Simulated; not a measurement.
Charge is removed step by step from the 6s1/2 level of the fermium ion Fm2+, starting from [Rn] 5f12. Method: Dirac Kohn-Sham, PBE, spin-unpolarised, spherical densities, point nucleus; open shells fill j = l - 1/2 first; computed with a radial shooting solver on a logarithmic mesh with Libxc functionals. At the starting occupation the eigenvalue is -74.390 eV. Estimate the energy to remove one whole electron from this level, the eigenvalue at the end, and how far E(n) bends from a straight line.

Answer. Delta-SCF 81.466 eV; final eigenvalue -88.717 eV; the deviation from the straight line is -1.792 eV at 0.5 electron removed, the largest on the grid computed. Slater's transition state (half an electron removed) gives 81.423 eV. Integrating minus the eigenvalue over the occupation (Janak's theorem) gives 81.466 eV. The mean slope of the eigenvalue, de/dn, is 14.3 eV per electron.

Time and hardware: 11 timed runs behind this needed 0.2 to 0.21 s of wall time each (median 0.2 s), on one thread (processor not recorded).
